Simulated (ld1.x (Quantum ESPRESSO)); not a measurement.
**Pseudopotential generation for indium: ultrasoft, PBE, scalar-relativistic.**

Input for ld1.x (Quantum ESPRESSO) 7.5:

```
&input
   title='In', zed=49., rel=1, dft='PBE', iswitch=3,
   config='[Kr] 4d10 5s1.5 5p1.5',
   nld=2, rlderiv=2.75, eminld=-3.0, emaxld=5.0, deld=0.02
 /
 &inputp
   pseudotype=3, tm=.true., lloc=-1, rcloc=1.75,
   nlcc=.true., rcore=1.45,
   file_pseudopw='In.UPF', file_wfcaegen='ae.wfc', file_wfcncgen='nc.wfc', file_beta='beta', file_chi='chi', file_wfcusgen='us.wfc'
 /
4
5S  1  0   1.50   0.00  1.85  2.20  0.0
5S  1  0   0.00   4.30  1.85  2.20  0.0
5P  2  1   1.50   0.00  2.40  2.55  0.0
5P  2  1   0.00   1.05  2.40  2.55  0.0
 &test
   configts(1)='5s1.5 5p1.5'
 /
```

Command:

```bash
ld1.x < In.in > In.out
```

The program printed (shortened: banner, matrices, multipoles, cross overlaps and the repeated all-electron block are left out):

```
Program LD1 v.7.5
     --------------------------- All-electron run ----------------------------

     In
     scalar relativistic calculation

     atomic number is 49.00
     dft =PBE   lsd =0 sic =0 latt =0  beta=0.20 tr2=1.0E-14
     Exchange-correlation= PBE
                           (   1   4   3   4   0   0   0)
     mesh =1241 r(mesh) = 100.30140 a.u. xmin = -7.00 dx = 0.01250
     1 Ry =  13.60569312 eV, c = 137.03599908

     n l     nl                  e(Ry)          e(Ha)          e(eV)
     1 0     1S 1( 2.00)     -2039.9735     -1019.9867    -27755.2532
     2 0     2S 1( 2.00)      -305.4957      -152.7478     -4156.4802
     2 1     2P 1( 6.00)      -274.1994      -137.0997     -3730.6726
     3 0     3S 1( 2.00)       -58.0214       -29.0107      -789.4211
     3 1     3P 1( 6.00)       -47.7732       -23.8866      -649.9879
     4 0     4S 1( 2.00)        -8.8583        -4.4291      -120.5230
     4 1     4P 1( 6.00)        -5.8059        -2.9030       -78.9937
     3 2     3D 1(10.00)       -31.8663       -15.9332      -433.5632
     4 2     4D 1(10.00)        -1.4299        -0.7150       -19.4553
     5 0     5S 1( 1.50)        -0.6413        -0.3206        -8.7253
     5 1     5P 1( 1.50)        -0.2118        -0.1059        -2.8813

     final scf error:  1.1E-15 reached in  27 iterations

     Etot =  -11763.066080 Ry,   -5881.533040 Ha, -160044.667275 eV

     Ekin =   12260.863103 Ry,    6130.431552 Ha,  166817.540807 eV
     Encl =  -28439.648728 Ry,  -14219.824364 Ha, -386941.133119 eV
     Eh   =    4734.652367 Ry,    2367.326184 Ha,   64418.227155 eV
     Exc  =    -318.932823 Ry,    -159.466412 Ha,   -4339.302118 eV

     normalization and overlap integrals

     s(1S/1S) =  1.000000  <r> =   0.0297  <r2> =    0.0012  r(max) =   0.0192
     s(2S/2S) =  1.000000  <r> =   0.1285  <r2> =    0.0195  r(max) =   0.1090
     s(2P/2P) =  1.000000  <r> =   0.1122  <r2> =    0.0154  r(max) =   0.0870
     s(3S/3S) =  1.000000  <r> =   0.3486  <r2> =    0.1390  r(max) =   0.3153
     s(3P/3P) =  1.000000  <r> =   0.3471  <r2> =    0.1399  r(max) =   0.3075
     s(4S/4S) =  1.000000  <r> =   0.8480  <r2> =    0.8143  r(max) =   0.7658
     s(4P/4P) =  1.000000  <r> =   0.9217  <r2> =    0.9722  r(max) =   0.8152
     s(3D/3D) =  1.000000  <r> =   0.3244  <r2> =    0.1250  r(max) =   0.2581
     s(4D/4D) =  1.000000  <r> =   1.1798  <r2> =    1.6722  r(max) =   0.9354
     s(5S/5S) =  1.000000  <r> =   2.5835  <r2> =    7.6639  r(max) =   2.1344
     s(5P/5P) =  1.000000  <r> =   3.6335  <r2> =   15.6026  r(max) =   2.8100

     ------------------------ End of All-electron run ------------------------

     --------------------- Generating US pseudopotential ---------------------

      Generating local potential from pseudized AE potential:
      Matching radius rcloc =   1.7500

      Local pseudo, rcloc= 1.747 Estimated cut-off energy=     8.20 Ry

      Computing core charge for nlcc:

       r > 1.47 : true rho core
       r < 1.47 : rho core = a sin(br)/r    a=   9.44  b=   1.78

      Integrated core pseudo-charge :  11.05

      Wfc   5S  rcut= 1.837  Using Troullier-Martins method
      Wfc-us  5S rcutus= 2.188  Estimated cut-off energy=     9.35 Ry

      Wfc   5S  rcut= 1.837  Using Troullier-Martins method
      Wfc-us  5S rcutus= 2.188  Estimated cut-off energy=    19.60 Ry

      Wfc   5P  rcut= 2.419  Using Troullier-Martins method
      Wfc-us  5P rcutus= 2.543  Estimated cut-off energy=    11.37 Ry

      Wfc   5P  rcut= 2.419  Using Troullier-Martins method
      Wfc-us  5P rcutus= 2.543  Estimated cut-off energy=    13.80 Ry

     ------------------- End of pseudopotential generation -------------------

     Computing logarithmic derivative in   2.75784
     Computing logarithmic derivative in   2.75784
     Computing the partial wave expansion
     R is outside the sphere for l=    0 j= 0.00
     R is outside the sphere for l=    0 j= 0.00
     R is outside the sphere for l=    1 j= 0.00
     R is outside the sphere for l=    1 j= 0.00

     ---------------------- Testing the pseudopotential ----------------------

     In
     scalar relativistic calculation

     atomic number is 49.00   valence charge is  3.00
     dft =PBE   lsd =0 sic =0 latt =0  beta=0.20 tr2=1.0E-14
     mesh =1241 r(mesh) = 100.30140 xmin = -7.00 dx = 0.01250

     n l     nl             e AE (Ry)        e PS (Ry)    De AE-PS (Ry)
     1 0     5S   1( 1.50)       -0.64130       -0.64130        0.00000
     2 1     5P   1( 1.50)       -0.21177       -0.21177        0.00000

     eps = 4.1E-16  iter =  3

     Etot =  -11763.066080 Ry,   -5881.533040 Ha, -160044.667275 eV
     Etotps =   -17.998778 Ry,      -8.999389 Ha,    -244.885848 eV

     Ekin =       1.289044 Ry,       0.644522 Ha,      17.538333 eV
     Encl =      -7.261524 Ry,      -3.630762 Ha,     -98.798066 eV
     Ehrt =       2.637205 Ry,       1.318602 Ha,      35.880998 eV
     Ecxc =     -15.912091 Ry,      -7.956045 Ha,    -216.495023 eV
     (Ecc =     -14.273474 Ry,      -7.136737 Ha,    -194.200510 eV)
     Epseu=       1.248588 Ry,       0.624294 Ha,      16.987910 eV

     ---------------------- End of pseudopotential test ----------------------
```

Generation and configuration tests took about 5.6 s on one core of a shared server CPU.

Transferability test of the new file with ld1.x, input:

```
&input
   title='In', zed=49., rel=1, dft='PBE', iswitch=2,
   config='[Kr] 4d10 5s1.5 5p1.5'
 /
 &test
   file_pseudo='In.UPF', nconf=8,
   configts(1)='5s1.5 5p1.5',
   configts(2)='5s2 5p1',
   configts(3)='5s2 5p0',
   configts(4)='5s1 5p0',
   configts(5)='5s0 5p3',
   configts(6)='5s2 5p0.5',
   configts(7)='5s2 5p1.3',
   configts(8)='5s1 5p1'
 /
```

```bash
ld1.x < In.test.in > In.test.out
```

Pseudopotential blocks of its output, shortened (energy terms left out):

```
     ---------------------- Testing the pseudopotential ----------------------

     n l     nl             e AE (Ry)        e PS (Ry)    De AE-PS (Ry)
     1 0     5S   1( 1.50)       -0.64130       -0.64130        0.00000
     2 1     5P   1( 1.50)       -0.21177       -0.21177        0.00000

     eps = 4.1E-16  iter =  3

     Etot =  -11763.066080 Ry,   -5881.533040 Ha, -160044.667275 eV
     Etotps =   -17.998778 Ry,      -8.999389 Ha,    -244.885848 eV

     ---------------------- End of pseudopotential test ----------------------

          ---------------------- Testing the pseudopotential ----------------------

     n l     nl             e AE (Ry)        e PS (Ry)    De AE-PS (Ry)
     1 0     5S   1( 2.00)       -0.60349       -0.60143       -0.00206
     2 1     5P   1( 1.00)       -0.18511       -0.18471       -0.00040

     eps = 8.5E-15  iter =  7

     Etot =  -11763.278081 Ry,   -5881.639040 Ha, -160047.551690 eV
     Etotps =   -18.210391 Ry,      -9.105195 Ha,    -247.764987 eV
     dEtot_ae =      -0.212001 Ry
     dEtot_ps =      -0.211613 Ry,   Delta E=      -0.000388 Ry

     ---------------------- End of pseudopotential test ----------------------
```

The test run then stopped with an error in chargeps: “negative rho”.
